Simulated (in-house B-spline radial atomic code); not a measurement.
Ionisation energies with and without relativity, with size and susceptibility from the Dirac run. Dirac energy differences include first-order Breit, QED and recoil terms. NIST's values go from ground level to ground level; the uncertainty of those that are theory runs from under 0.1 % in few-electron ions to several per cent in heavy many-electron ones. Computed with an all-electron radial atomic-structure program (B-spline basis): non-relativistic Hartree-Fock and Dirac-Hartree-Fock, averages of the configuration (point nuclei without relativity, finite nuclei with it).

| ion | configuration | configuration after | ionisation non-relativistic (eV) | ionisation Dirac Breit and QED (eV) | tabulated value (eV) | tabulated kind | radius at density 0.001 (bohr) | diamagnetic susceptibility (10⁻⁶ cm³/mol) |
| --- | --- | --- | --- | --- | --- | --- | --- | --- |
| C4+ | 1s2 | 1s1 | 390.8 | 390.9 | 392.0906 | tabulated theory | 1.049 | -0.15144 |
| Sr4+ | [Ar] 3d10 4s2 4p4 | [Ar] 3d10 4s2 4p3 | 70.8 | 71.0 | 70.7 | semi-empirical | 3 | -14.964 |
| Nb4+ | [Kr] 4d1 | [Ar] 3d10 4s2 4p6 | 49.9 | 49.4 | 50.5728 | measured | 2.998 | -16.598 |
| Ba4+ | [Kr] 4d10 5s2 5p4 | [Kr] 4d10 5s2 5p3 | ? | ? | ? | tabulated theory | ? | ? |
| Ta4+ | [Xe] 4f14 5d1 | [Xe] 4f14 | 47.9 | 46.7 | 48.272 | semi-empirical | 3.064 | -23.772 |
| Ir4+ | [Xe] 4f14 5d5 | [Xe] 4f14 5d4 | 57.7 | 56.2 | 57 | tabulated theory | 3.149 | -26.173 |
| Pt4+ | [Xe] 4f14 5d6 | [Xe] 4f14 5d5 | 60.2 | 58.6 | 56 | tabulated theory | 3.122 | -26.431 |
| Pu4+ | [Rn] 5f4 | [Rn] 5f3 | 56.6 | 48.1 | 49 | tabulated theory | 3.363 | -37.166 |
| Md4+ | [Rn] 5f11 | [Rn] 5f10 | ? | ? | ? | tabulated theory | ? | ? |
| No4+ | [Rn] 5f12 | [Rn] 5f11 | ? | ? | ? | tabulated theory | ? | ? |
| Bh4+ | [Rn] 5f14 6d3 | [Rn] 5f14 6d2 | 49.2 | 46.8 | 49 | semi-empirical | 3.416 | -37.171 |

Task: Fill in the row of Ba4+.

Result: ionisation non-relativistic (eV): 58.6; ionisation Dirac Breit and QED (eV): 59.1; tabulated value (eV): 58; radius at density 0.001 (bohr): 3.407; diamagnetic susceptibility (10⁻⁶ cm³/mol): -26.585.

Task: Fill in the row of Md4+.

Result: ionisation non-relativistic (eV): 69.9; ionisation Dirac Breit and QED (eV): 58.6; tabulated value (eV): 54.1; radius at density 0.001 (bohr): 3.129; diamagnetic susceptibility (10⁻⁶ cm³/mol): -34.763.

Task: Fill in the row of No4+.

Result: ionisation non-relativistic (eV): 71.7; ionisation Dirac Breit and QED (eV): 59.9; tabulated value (eV): 60; radius at density 0.001 (bohr): 3.101; diamagnetic susceptibility (10⁻⁶ cm³/mol): -34.393.

Timing: 44 timed runs behind this took 0.01 to 3.1 s of wall time each (median 0.16 s), on one thread (processor not recorded).
